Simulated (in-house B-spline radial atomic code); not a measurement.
Configurations of the hassium ion Hs⁷⁺, with energies counted from [Rn] 5f14 6d1. All numbers are computed (Dirac-Hartree-Fock, average of configuration; Fermi nucleus of rms radius 5.96664 fm) with an all-electron radial atomic-structure program (B-spline basis), not measured. Energies include first-order Breit, QED and recoil terms.

Occupations are held fixed; configurations that lie above the ionisation limit could autoionise.

| configuration | E - E(ref) (eV) | highest orbital | its <r> (bohr) |
| --- | --- | --- | --- |
| [Rn] 5f14 8s1 | 42.724 | 8s1/2 | 3.588 |
| [Rn] 5f14 9d1 | 67.318 | 9d5/2 | 7.25 |
| [Rn] 5f13 6d1 7p1 | 74.675 | 7p3/2 | 2.577 |
| [Rn] 5f13 6d1 10p1 | 121.18 | 10p3/2 | 8.578 |
| [Xe] 4f14 5d10 5f14 6s2 6p5 6d1 8g1 | 130.23 | 8g7/2 | 9.926 |
| [Xe] 4f13 5d10 5f14 6s2 6p6 6d1 7p1 | 881.59 | 7p3/2 | 2.568 |
| [Xe] 4f13 5d10 5f14 5g1 6s2 6p6 6d1 | 911.5 | 5g7/2 | 3.114 |
| [Xe] 4f13 5d10 5f14 6s2 6p6 6d1 7g1 | 928.78 | 7g7/2 | 7.189 |

Q: Order these further configurations by energy, lowest first.
A. [Rn] 5f14 9f1
B. [Xe] 4f14 5d10 5f14 6s2 6p5 6d1 9s1
C. [Rn] 5f13 6d1 9g1
D. [Xe] 4f13 5d10 5f14 6s2 6p6 6d1 10g1
E. [Rn] 5f13 6d1 7s1

A: E (58.362 eV), A (72.152 eV), B (114.09 eV), C (129.1 eV), D (938.42 eV).

Q: How far above the reference does [Rn] 5f14 10f1 lie?

A: 76.062 eV; its least bound orbital is 10f7/2 with <r> = 11.84 bohr.

Q: How far above the reference does [Rn] 5f13 6d1 9s1 lie?

A: 109.86 eV; its least bound orbital is 9s1/2 with <r> = 5.388 bohr.

Q: How far above the reference does [Xe] 4f13 5d10 5f14 6s2 6p6 6d1 10p1 lie?

A: 928.28 eV; its least bound orbital is 10p3/2 with <r> = 8.562 bohr.

Run times: 17 timed runs behind this needed 0.91 to 1.7 s of wall time each (median 1.3 s), on one thread (processor not recorded).
